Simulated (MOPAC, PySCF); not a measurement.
C₈H₁₈O₃Sn, SMILES `C[O][Sn]([O]C)([O]C)[CH]1CCCC1`, neutral singlet in the gas phase. In the def2 sets core potentials replace the inner electrons of Sn.

Cartesian coordinates (Å):
```xyz
30

C     -1.8014     1.4494     2.1058
O     -0.6373     0.9842     1.4802
Sn    -0.6731    -0.2253    -0.0847
O     -2.3188    -1.2884     0.2478
C     -2.9795    -1.9569    -0.7890
O     -1.0393     0.8180    -1.7373
C     -2.0007     1.8337    -1.7550
C      1.2622    -1.1287    -0.2457
C      2.1638    -0.2356    -1.1237
C      2.9123     0.6237    -0.1098
C      3.2298    -0.3687     1.0045
C      1.9432    -1.1953     1.1498
H     -1.5591     1.7318     3.1450
H     -2.6052     0.6918     2.1417
H     -2.2107     2.3488     1.6062
H     -3.9826    -2.2525    -0.4366
H     -2.4569    -2.8830    -1.1011
H     -3.1155    -1.3333    -1.6933
H     -1.7466     2.6748    -1.0813
H     -3.0121     1.4783    -1.4753
H     -2.0690     2.2412    -2.7784
H      1.1028    -2.1218    -0.6891
H      1.6142     0.3483    -1.8776
H      2.8818    -0.8741    -1.6670
H      3.8030     1.1124    -0.5321
H      2.2492     1.4196     0.2744
H      3.5282     0.1125     1.9476
H      4.0657    -1.0159     0.6896
H      1.3098    -0.7540     1.9348
H      2.1419    -2.2349     1.4501
```
Charge 0, spin multiplicity 1.

All levels are single points at this geometry (PBE0-D3(BJ)/def2-SVP); Pople sets use spherical d functions. Orbital energies aren't observables, and empty levels follow the basis.

CAM-B3LYP-D3(BJ)/def2-SVP in PySCF gives HOMO (eV) = -8.66.

Estimate the HOMO (eV) from each of these levels: PBE0-D3(BJ)/def2-SVP in PySCF; B3LYP/6-31G* (LANL2DZ on Sn) in PySCF; PBE/6-31G* (LANL2DZ on Sn) in PySCF; PM3 in MOPAC; PM6 in MOPAC.


```
level                                  HOMO (eV)
-------------------------------------  ---------
PBE0-D3(BJ)/def2-SVP in PySCF              -7.29
B3LYP/6-31G* (LANL2DZ on Sn) in PySCF      -6.90
PBE/6-31G* (LANL2DZ on Sn) in PySCF        -5.54
PM3 in MOPAC                              -10.24
PM6 in MOPAC                               -9.85
```
